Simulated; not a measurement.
**Nudged elastic band run: CH₇BFN**

The input (input.yaml):

```yaml
crystal:
  periodic: [false, false, false]
  atoms:
    - { symbol: B, position_ang: [-0.03516, 0.478914, 0.07599] }
    - { symbol: "N", position_ang: [0.059978, 0.383644, 1.471598] }
    - { symbol: H, position_ang: [-0.72171, 0.138189, 2.064372] }
    - { symbol: H, position_ang: [0.91792, 0.581506, 1.974214] }
    - { symbol: F, position_ang: [1.081826, 0.836595, -0.59263] }
    - { symbol: C, position_ang: [-1.344463, 0.172665, -0.741847] }
    - { symbol: H, position_ang: [-1.17572, -0.695576, -1.402554] }
    - { symbol: H, position_ang: [-2.222227, -0.045238, -0.114756] }
    - { symbol: H, position_ang: [-1.593138, 1.019715, -1.40323] }
    - { symbol: H, position_ang: [0.100488, -3.071922, 1.436254] }
    - { symbol: H, position_ang: [0.141605, -2.31229, 1.407291] }
basis:
  gaussian: { orbitals: def2-SVP }
hamiltonian:
  xc: b3lyp
  dispersion: d4
neb:
  order_check: false
  images: 7
  f_tol: 0.05
  max_iterations: 60
  initial_path: linear
  final_atoms:
    - { symbol: B, position_ang: [0.04102717, -0.56554742, -0.0244395] }
    - { symbol: "N", position_ang: [-0.00384189, -0.34531816, 1.64829434] }
    - { symbol: H, position_ang: [-0.79808092, -0.82725645, 2.07460052] }
    - { symbol: H, position_ang: [-0.07117883, 0.6519243, 1.87196102] }
    - { symbol: F, position_ang: [1.22829885, 0.09683015, -0.36583604] }
    - { symbol: C, position_ang: [-1.28961569, 0.11334938, -0.61154627] }
    - { symbol: H, position_ang: [-2.22236037, -0.35342496, -0.24492471] }
    - { symbol: H, position_ang: [-1.34755242, 1.19776687, -0.3949102] }
    - { symbol: H, position_ang: [-1.3036413, 0.01275406, -1.71027993] }
    - { symbol: H, position_ang: [0.11910761, -1.78964486, -0.13495825] }
    - { symbol: H, position_ang: [0.8572368, -0.7052309, 2.06674103] }
```

Launched with:

```bash
$ dft run input.yaml --threads 2 --pin off --max-ram 3072MiB --backend cpu --events-out ev --progress --plain --runs-dir out
```

Output, in part (warnings, iteration lines, the closing report on the highest movable image, with atoms numbered from 0):

```
NEB end point (image 0): max|allowed force component| = 2.016e-2 eV/Å (the criterion of neb.relax_end_points is 1.000e-2)
NEB end point (image 8): max|allowed force component| = 4.516e-3 eV/Å (the criterion of neb.relax_end_points is 1.000e-2)
NEB iter   1: max|band force component| = 2.981e1 eV/Å  barrier→ = 13.4302 eV  barrier← = 13.0618 eV  Δτ_max = 0.2000 Å  (228 SCF iters)
NEB iter   2: max|band force component| = 4.838e0 eV/Å  barrier→ = 3.5170 eV  barrier← = 3.1485 eV  Δτ_max = 0.2000 Å  (234 SCF iters)
NEB iter   3: max|band force component| = 5.403e0 eV/Å  barrier→ = 2.5499 eV  barrier← = 2.1815 eV  Δτ_max = 0.1019 Å  (205 SCF iters)
NEB iter   4: max|band force component| = 1.619e0 eV/Å  barrier→ = 2.1525 eV  barrier← = 1.7840 eV  Δτ_max = 0.2000 Å  (196 SCF iters)
NEB iter   5: max|band force component| = 8.471e-1 eV/Å  barrier→ = 1.8782 eV  barrier← = 1.5098 eV  Δτ_max = 0.2000 Å  (196 SCF iters)
NEB iter   6: max|band force component| = 1.940e0 eV/Å  barrier→ = 1.5687 eV  barrier← = 1.2002 eV  Δτ_max = 0.1001 Å  (198 SCF iters)
NEB iter   7: max|band force component| = 7.131e-1 eV/Å  barrier→ = 1.3087 eV  barrier← = 0.9403 eV  Δτ_max = 0.1408 Å  (194 SCF iters)
NEB iter   8: max|band force component| = 8.075e-1 eV/Å  barrier→ = 1.3359 eV  barrier← = 0.9675 eV  Δτ_max = 0.0684 Å  (189 SCF iters)
NEB iter   9: max|band force component| = 1.930e0 eV/Å  barrier→ = 1.1874 eV  barrier← = 0.8190 eV  CI = image 4  Δτ_max = 0.1362 Å  (189 SCF iters)
NEB iter  10: max|band force component| = 1.997e0 eV/Å  barrier→ = 1.4696 eV  barrier← = 1.1012 eV  CI = image 4  Δτ_max = 0.1982 Å  (195 SCF iters)
NEB iter  11: max|band force component| = 1.940e0 eV/Å  barrier→ = 1.7760 eV  barrier← = 1.4076 eV  CI = image 4  Δτ_max = 0.1994 Å  (191 SCF iters)
NEB iter  12: max|band force component| = 1.150e0 eV/Å  barrier→ = 1.8652 eV  barrier← = 1.4967 eV  CI = image 4  Δτ_max = 0.1981 Å  (190 SCF iters)
NEB iter  13: max|band force component| = 1.094e0 eV/Å  barrier→ = 1.9905 eV  barrier← = 1.6220 eV  CI = image 4  Δτ_max = 0.1986 Å  (187 SCF iters)
NEB iter  14: max|band force component| = 1.594e0 eV/Å  barrier→ = 1.9402 eV  barrier← = 1.5718 eV  CI = image 4  Δτ_max = 0.1004 Å  (191 SCF iters)
NEB iter  15: max|band force component| = 6.860e-1 eV/Å  barrier→ = 1.9072 eV  barrier← = 1.5388 eV  CI = image 4  Δτ_max = 0.1992 Å  (188 SCF iters)
NEB iter  16: max|band force component| = 3.190e-1 eV/Å  barrier→ = 1.8980 eV  barrier← = 1.5296 eV  CI = image 4  Δτ_max = 0.1573 Å  (181 SCF iters)
NEB iter  17: max|band force component| = 3.635e-1 eV/Å  barrier→ = 1.8934 eV  barrier← = 1.5250 eV  CI = image 4  Δτ_max = 0.0789 Å  (178 SCF iters)
NEB iter  18: max|band force component| = 3.078e-1 eV/Å  barrier→ = 1.8925 eV  barrier← = 1.5241 eV  CI = image 4  Δτ_max = 0.0792 Å  (178 SCF iters)
NEB iter  19: max|band force component| = 2.415e-1 eV/Å  barrier→ = 1.8922 eV  barrier← = 1.5238 eV  CI = image 4  Δτ_max = 0.0786 Å  (167 SCF iters)
NEB iter  20: max|band force component| = 4.041e-1 eV/Å  barrier→ = 1.8921 eV  barrier← = 1.5236 eV  CI = image 4  Δτ_max = 0.0395 Å  (162 SCF iters)
NEB iter  21: max|band force component| = 6.318e-2 eV/Å  barrier→ = 1.8920 eV  barrier← = 1.5236 eV  CI = image 4  Δτ_max = 0.0759 Å  (159 SCF iters)
NEB iter  22: max|band force component| = 1.632e-1 eV/Å  barrier→ = 1.8920 eV  barrier← = 1.5236 eV  CI = image 4  Δτ_max = 0.0379 Å  (158 SCF iters)
NEB iter  23: max|band force component| = 3.703e-2 eV/Å  barrier→ = 1.8920 eV  barrier← = 1.5236 eV  CI = image 4  Δτ_max = 0.0000 Å  (348 SCF iters)
Total energy: -6031.02381793 eV, -221.6360373341 hartree
Atom 0 at     0.032459    -0.099373     0.175394 Å, force     0.003984    -0.000167     0.000860 eV/Å
Atom 1 at    -0.063563    -0.280910     1.738106 Å, force    -0.000756    -0.001633    -0.003882 eV/Å
Atom 2 at    -0.966170    -0.162283     2.192146 Å, force     0.000649     0.002176     0.001589 eV/Å
Atom 3 at     0.695665     0.139660     2.269974 Å, force    -0.001433     0.000239     0.000927 eV/Å
Atom 4 at     1.037837     0.750697    -0.190980 Å, force    -0.002522    -0.001085     0.001156 eV/Å
Atom 5 at    -1.349383    -0.051994    -0.596492 Å, force     0.000989    -0.000060     0.001812 eV/Å
Atom 6 at    -2.045517    -0.850000    -0.289376 Å, force    -0.000797     0.000218    -0.000280 eV/Å
Atom 7 at    -1.843431     0.917715    -0.401132 Å, force    -0.000084    -0.000573    -0.000496 eV/Å
Atom 8 at    -1.204248    -0.133389    -1.685522 Å, force    -0.000301     0.000059    -0.000154 eV/Å
Atom 9 at     0.569414    -1.442627    -0.019988 Å, force    -0.001187     0.000362     0.001746 eV/Å
Atom 10 at     0.346337    -1.301294     0.982572 Å, force     0.001457     0.000463    -0.003277 eV/Å
Dipole moment:    -0.232030    -0.122724     0.539259 e Å
```

It converged. The profile has 2 maxima (images 1, 4) with wells between them (image 2): this band takes more than one step, which may be the mechanism or a detour left from its start path. Neighbouring images differ by up to 1.8 eV, so the band resolves the path poorly. Another band between the same ends (7 images) ends at a top of the same energy, where a vibrational analysis finds 1 clearly imaginary mode. The orbitals stay closed-shell, which can raise the energy where a bond breaks towards radicals; this wasn't checked here.

Final band (atoms are numbered from 1 in the order of the input):

```tsv
image	path coordinate (Å)	energy (kcal/mol)	H10–H11 (Å)	B1–H10 (Å)	N2–H11 (Å)
0	0.00	0.0	0.76	3.80	2.70
1	1.57	0.9	0.76	3.80	2.69
2	3.14	0.0	0.76	3.98	2.70
3	4.72	1.4	0.76	2.96	2.54
4	6.29	43.6	1.04	1.46	1.33
5	7.03	14.7	1.86	1.25	1.02
6	7.77	9.9	2.40	1.23	1.02
7	8.51	9.2	2.45	1.23	1.02
8	9.25	8.5	2.56	1.23	1.02
```

Run time: 4 min on 2 threads of Intel(R) Xeon(R) Platinum 8488C (Sapphire Rapids), with other jobs on the host, peak memory 0.2 GiB.
